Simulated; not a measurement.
**A relaxation, step by step**

C₂H₈SSi, closed shell, r2SCAN-D4/def2-mTZVP. Settings:

```yaml
hamiltonian: {xc: r2scan, dispersion: d4}
relax: {f_tol: 0.01, max_steps: 60, escape_saddle: false}
```

Start, the saddle point found with PBE0-D4 in triple zeta (not stationary at another level):

| atom | x (Å) | y (Å) | z (Å) |
| --- | --- | --- | --- |
| Si1 | -0.7421 | 0.4733 | -0.0499 |
| C2 | 1.3331 | 0.5338 | -0.3735 |
| S3 | -1.3378 | 0.8046 | -1.9591 |
| H4 | 0.3571 | 0.7313 | -1.2951 |
| H5 | -0.8722 | 1.5552 | 0.9634 |
| C6 | -0.9172 | -1.1813 | 0.7729 |
| H7 | 1.9201 | 1.1209 | -1.0886 |
| H8 | 1.5063 | 1.0105 | 0.5954 |
| H9 | 1.6836 | -0.4960 | -0.3825 |
| H10 | -0.3104 | -1.2556 | 1.6789 |
| H11 | -0.6533 | -1.9859 | 0.0846 |
| H12 | -1.9673 | -1.3107 | 1.0534 |

| step | energy less the last (meV) | largest force component (eV/Å) |
| --- | --- | --- |
| 1 | 1360.6 | 0.356 |
| 3 | 1352.6 | 0.023 |
| 5 | 1351.6 | 0.135 |
| 7 | 1339.5 | 0.437 |
| 9 | 1223.3 | 1.159 |
| 11 | 636.2 | 1.754 |
| 13 | 120.0 | 0.688 |
| 15 | 23.6 | 0.161 |
| 17 | 7.6 | 0.078 |
| 19 | 3.2 | 0.100 |
| 21 | 0.8 | 0.060 |
| 23 | 0.2 | 0.020 |
| 25 | 0.1 | 0.023 |
| 27 | 0.1 | 0.018 |
| 29 | 0.0 | 0.008 |

Step 15, positions (Å) and forces (eV/Å):

```csv
atom,x,y,z,Fx,Fy,Fz
Si1,-1.490,0.462,-0.119,-0.161,0.026,-0.039
C2,1.806,0.556,-0.445,0.058,-0.029,-0.006
S3,-2.407,0.626,-1.843,0.068,0.006,0.069
H4,0.996,0.918,-1.080,0.000,0.042,-0.059
H5,-1.143,1.643,0.721,-0.010,-0.011,-0.002
C6,-1.058,-1.130,0.742,0.014,0.028,-0.035
H7,2.726,1.055,-0.749,0.002,0.000,0.003
H8,1.603,0.786,0.600,0.003,0.014,0.016
H9,1.916,-0.519,-0.576,0.001,-0.014,0.014
H10,-0.282,-0.984,1.496,0.016,-0.028,0.014
H11,-0.724,-1.872,0.014,0.007,-0.039,0.028
H12,-1.943,-1.540,1.240,0.002,0.006,-0.001
```

Last step (29):

```xyz
12
angstrom
Si -1.5404 0.3697 -0.0871
C 1.8728 0.6781 -0.5131
S -2.2002 0.5763 -1.9165
H 1.3625 1.2771 -1.2669
H -1.3534 1.5261 0.8345
C -1.1308 -1.2209 0.7884
H 2.9484 0.8277 -0.6036
H 1.5577 0.9889 0.4843
H 1.6460 -0.3770 -0.6693
H -0.1868 -1.1375 1.3348
H -1.0683 -2.0551 0.0882
H -1.9074 -1.4535 1.5260
```

The run took about 63 s on 4 CPU threads of an Arm Neoverse V1 (shared host).
